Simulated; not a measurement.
Bk LI, configuration [Kr] 4d10 4f1.

All-electron calculation, Dirac Kohn-Sham, PBE, spin-unpolarised, spherical densities, point nucleus; open shells fill j = l - 1/2 first. Program: a radial shooting solver on a logarithmic mesh with Libxc functionals.

Energy parts (eV):
total: -830739.89
kinetic: 1065236.90
electron-nucleus: -2064666.43
Hartree: 180348.85
exchange-correlation: -11659.20

Orbitals (lengths in bohr, moments of r in powers of bohr; r(max) is where P^2 peaks):
| orbital | occ. | eigenvalue (eV) | <r^2> | <r^4> | r(max) |
|---|---|---|---|---|---|
| 1s1/2 | 2 | -134424.1 | 0.0002239 | 1.462e-07 | 0.007332 |
| 2s1/2 | 2 | -27571.35 | 0.003270 | 0.00001930 | 0.04463 |
| 2p1/2 | 2 | -26700.66 | 0.002228 | 0.00001088 | 0.03137 |
| 2p3/2 | 4 | -21697.87 | 0.003387 | 0.00002258 | 0.04098 |
| 3s1/2 | 2 | -8834.695 | 0.02095 | 0.0006653 | 0.1261 |
| 3p1/2 | 2 | -8447.248 | 0.01871 | 0.0005583 | 0.1164 |
| 3p3/2 | 4 | -7260.053 | 0.02451 | 0.0009330 | 0.1351 |
| 3d3/2 | 4 | -6673.346 | 0.01823 | 0.0005777 | 0.1034 |
| 3d5/2 | 6 | -6439.895 | 0.01974 | 0.0006657 | 0.1083 |
| 4s1/2 | 2 | -3847.693 | 0.08702 | 0.01063 | 0.2719 |
| 4p1/2 | 2 | -3673.045 | 0.08501 | 0.01034 | 0.2666 |
| 4p3/2 | 4 | -3301.605 | 0.1043 | 0.01538 | 0.2977 |
| 4d3/2 | 4 | -3037.010 | 0.09746 | 0.01399 | 0.2815 |
| 4d5/2 | 6 | -2964.750 | 0.1027 | 0.01546 | 0.2897 |
| 4f5/2 | 1 | -2646.680 | 0.08358 | 0.01097 | 0.2341 |
| 4f7/2 | 0 | -2624.300 | 0.08563 | 0.01146 | 0.2373 |
| 5s1/2 | 0 | -2124.094 | 0.2676 | 0.09609 | 0.4997 |
| 5p1/2 | 0 | -2041.109 | 0.2706 | 0.09907 | 0.5013 |
| 5p3/2 | 0 | -1889.729 | 0.3158 | 0.1342 | 0.5459 |

The highest occupied level is 4f5/2 at -2646.7 eV. The density falls to 0.001 e/bohr^3 at r = 0.86 bohr. Summed over all electrons, <r^2> = 2.245 bohr^2, which gives a Langevin (diamagnetic) susceptibility term of -1.78 x 10^-6 cm^3/mol.

Cost: the calculation behind this took 0.11 s (wall time) on one thread (processor not recorded).
